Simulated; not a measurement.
The fermium ion Fm2+, configuration [Rn] 5f12. Method: scalar-relativistic Kohn-Sham, PBEsol, spin-polarised, spherical densities, point nucleus; open shells are filled with parallel spins first (spin-orbit coupling, left out, can overturn this in heavy ions); computed with a radial shooting solver on a logarithmic mesh with Libxc functionals.

Unscreened Slater integrals over Kohn-Sham orbitals (hartree). They are taken over the spin-up orbitals.

| integral | value |
|---|---|
| F0(5f,5f) | 0.83043 |
| F2(5f,5f) | 0.40687 |
| F4(5f,5f) | 0.26429 |
| F6(5f,5f) | 0.19362 |
| F0(5f,6p) | 0.64435 |
| F2(5f,6p) | 0.27751 |
| G2(5f,6p) | 0.17955 |
| G4(5f,6p) | 0.13195 |
| F0(5f,6s) | 0.75889 |
| G3(5f,6s) | 0.23337 |
| F0(6p,6p) | 0.56629 |
| F2(6p,6p) | 0.30877 |
| F0(6p,6s) | 0.62610 |
| G1(6p,6s) | 0.37721 |
| F0(6s,6s) | 0.72005 |

Derived for the open shells (J is the average intra-shell exchange parameter used in DFT+U). 5f: F4/F2 = 0.650, F6/F2 = 0.476, J = (286 F2 + 195 F4 + 250 F6)/6435 = 0.03361 hartree.

The run behind this took 0.41 s of wall time on one thread (processor not recorded).
